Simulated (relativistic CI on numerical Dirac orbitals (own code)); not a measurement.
Radial Dirac CI calculation of Lu+.

Command:

```sh
python run_levels.py task.json out
```

Input:

```
atom Lu  Z=71  charge=1  electrons=70
nucleus A=175  rms_radius_fm=5.3700
hamiltonian dirac-coulomb  breit=on  qed=on  c_scale=1
orbitals kli  potential=per-configuration
slater_scale 1
correlation none
mixing on
grid step=0.0125 r_max=129.7
scf mixing=0.4 start=green max_iterations=20 tolerance=2e-08 node_fill=0.05
configurations
  [Xe] 4f14 6s2
  [Xe] 4f14 5d 6s
  [Xe] 4f14 5d2
end
```

Output:

```
SCF 1: [Xe] 4f14 6s2
 iter      energy (Ha)   residual   last orbital (Ha)
    1    -14545.128965   3.11e+00     -0.79076
    2    -14571.250656   5.65e-01     -0.52511
    3    -14572.001798   2.75e-01     -0.48352
    4    -14572.235821   7.91e-02     -0.46723
    5    -14572.207120   8.90e-02     -0.46425
    6    -14572.235874   2.20e-02     -0.46904
    7    -14572.235136   1.51e-02     -0.46851
    8    -14572.232753   7.74e-04     -0.46765
    9    -14572.232957   2.03e-04     -0.46766
   10    -14572.232924   1.58e-05     -0.46765
   11    -14572.232922   1.63e-07     -0.46765
   12    -14572.232922   4.73e-07     -0.46765
   13    -14572.232922   4.95e-09     -0.46765
SCF 2: [Xe] 4f14 5d 6s
 iter      energy (Ha)   residual   last orbital (Ha)
    1    -14543.807973   3.20e+00     -0.79076
    2    -14571.191623   5.57e-01     -0.51040
    3    -14571.938441   2.88e-01     -0.50716
    4    -14572.145133   1.35e-01     -0.50876
    5    -14572.168879   4.60e-02     -0.50991
    6    -14572.184034   4.56e-02     -0.51303
    7    -14572.181677   1.94e-02     -0.51265
    8    -14572.178809   1.12e-03     -0.51304
    9    -14572.178427   9.47e-04     -0.51312
   10    -14572.178598   4.71e-06     -0.51314
   11    -14572.178597   4.82e-06     -0.51315
   12    -14572.178598   2.23e-07     -0.51315
   13    -14572.178598   1.73e-08     -0.51315
SCF 3: [Xe] 4f14 5d2
 iter      energy (Ha)   residual   last orbital (Ha)
    1    -14542.351523   3.25e+00     -1.31122
    2    -14571.050623   5.53e-01     -0.47596
    3    -14571.853013   2.88e-01     -0.39138
    4    -14572.087955   4.83e-02     -0.35395
    5    -14572.080569   2.21e-02     -0.36433
    6    -14572.088986   1.95e-02     -0.36586
    7    -14572.077901   4.32e-02     -0.35940
    8    -14572.085890   2.02e-03     -0.36421
    9    -14572.086035   1.29e-03     -0.36421
   10    -14572.086267   7.92e-06     -0.36427
   11    -14572.086267   4.99e-06     -0.36427
   12    -14572.086266   5.03e-08     -0.36427
   13    -14572.086266   1.06e-07     -0.36427
   14    -14572.086266   2.85e-09     -0.36427
orbital energies (Ha): 4d3/2 -7.6769  4d5/2 -7.3171  4f5/2 -0.7879  4f7/2 -0.7321  5s -2.6025  5p1/2 -1.7020  5p3/2 -1.4469  6s -0.4677
configuration averages (Ha): Dirac-Coulomb, Breit, QED
  6s2                         -14572.232922   14.856188   10.050179
  6s 5d                       -14572.178598   14.855712   10.049603
  5d2                         -14572.086266   14.855242   10.049048
levels: no., configuration, term, J, E (cm-1), weight
   1 6s2                    1S   0                0.0  0.96
   2 6s 5d                  3D   1            10513.5  1.00
   3 6s 5d                  3D   2            11056.9  0.98
   4 6s 5d                  3D   3            12174.7  1.00
   5 6s 5d                  1D   2            16884.6  0.80
   6 5d2                    3F   2            28110.4  0.99
   7 5d2                    3F   3            28952.1  1.00
   8 5d2                    3F   4            30049.9  1.00
   9 5d2                    3P   0            36097.3  1.00
  10 5d2                    3P   1            36344.3  1.00
  11 5d2                    3P   2            36690.1  0.94
  12 5d2                    1G   4            38914.5  1.00
  13 5d2                    1D   2            39710.2  0.78
  14 5d2                    1S   0            55444.7  0.96
lowest total energy -14547.336303 Ha
end: converged
```

Against the reference input this run has: iteration limit 20. The reference run ends at -14547.336303 Ha with Breit and QED terms. The change (iteration limit 20) leaves the energy and the levels as they were.

With so few configurations and no correlation, terms lie too far apart (by 10 to 50 % or more near neutrality), their order can be wrong, and levels of other configurations are missing.

Run time about 0.31 s of CPU on one thread of Neoverse-V2 (shared host).
